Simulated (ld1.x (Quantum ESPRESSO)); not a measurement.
S (Z = 16) ultrasoft: all-electron and pseudo phase curves

ld1.x (Quantum ESPRESSO) 7.5 input, shortened:

```
&input
   title='S', zed=16., rel=1, dft='PZ', iswitch=3,
   config='[Ne] 3s1.5 3p4.5'
 /
 &inputp
   pseudotype=3, tm=.true., lloc=-1, rcloc=1.50,
   nlcc=.true., rcore=1.30,
   which_augfun='PSQ', rmatch_augfun_nc=.true.
 /
4
3S  1  0   1.50   0.00  1.50  1.70  0.0
3S  1  0   0.00  -0.95  1.50  1.70  0.0
3P  2  1   4.50   0.00  1.25  1.55  0.0
3P  2  1   0.00   0.45  1.25  1.55  0.0
 &test
   configts(1)='3s1.5 3p4.5'
 /
```

The phase is arctan(r·u′/u) with u = r·R(r), unwrapped; energies in Ry, scanned from -3 to 5 Ry. A pole is an energy at which the radial function vanishes at the test radius. The pseudo phase is shifted by a multiple of π to meet the all-electron one at the reference energy, and phase errors are pseudo minus all-electron; the curves can meet again beyond the range given. Levels narrower than the energy grid can be missing from the lists of poles.

Problem. For each channel, where are the poles, and over which energies does the pseudopotential scatter like the atom?

Solution.

```
channel  radius (bohr)  reference energy (Ry)  poles, all-electron  poles, pseudo  unbroken range about the reference energy with phases within 0.05 rad  phase error 1 Ry above the reference energy (rad)
      s           1.86                  -1.30                 1.07           1.06                                                        the whole range                                             -0.000
      p           1.86                  -0.54                 2.24           2.23                                                        the whole range                                             -0.000
```

Phases in the p channel:

```
E (Ry)  all-electron  pseudo
 -3.00         1.154   1.154
 -2.76         1.123   1.123
 -2.52         1.084   1.084
 -2.28         1.036   1.036
 -2.04         0.974   0.974
 -1.80         0.891   0.891
 -1.56         0.778   0.778
 -1.32         0.616   0.616
 -1.08         0.383   0.383
 -0.84         0.063   0.063
 -0.60        -0.311  -0.311
 -0.36        -0.650  -0.650
 -0.12        -0.904  -0.904
  0.12        -1.082  -1.082
  0.36        -1.206  -1.206
  0.60        -1.296  -1.296
  0.84        -1.364  -1.364
  1.08        -1.417  -1.417
  1.32        -1.460  -1.460
  1.56        -1.495  -1.495
  1.80        -1.525  -1.525
  2.04        -1.552  -1.552
  2.28        -1.575  -1.575
  2.52        -1.596  -1.597
  2.76        -1.616  -1.616
  3.00        -1.634  -1.635
  3.24        -1.652  -1.653
  3.48        -1.669  -1.671
  3.72        -1.687  -1.688
  3.96        -1.704  -1.706
  4.20        -1.722  -1.724
  4.44        -1.740  -1.743
  4.68        -1.760  -1.763
  4.92        -1.781  -1.785
```

Timing: the run behind this needed 0.85 s of wall time on one thread (processor not recorded).
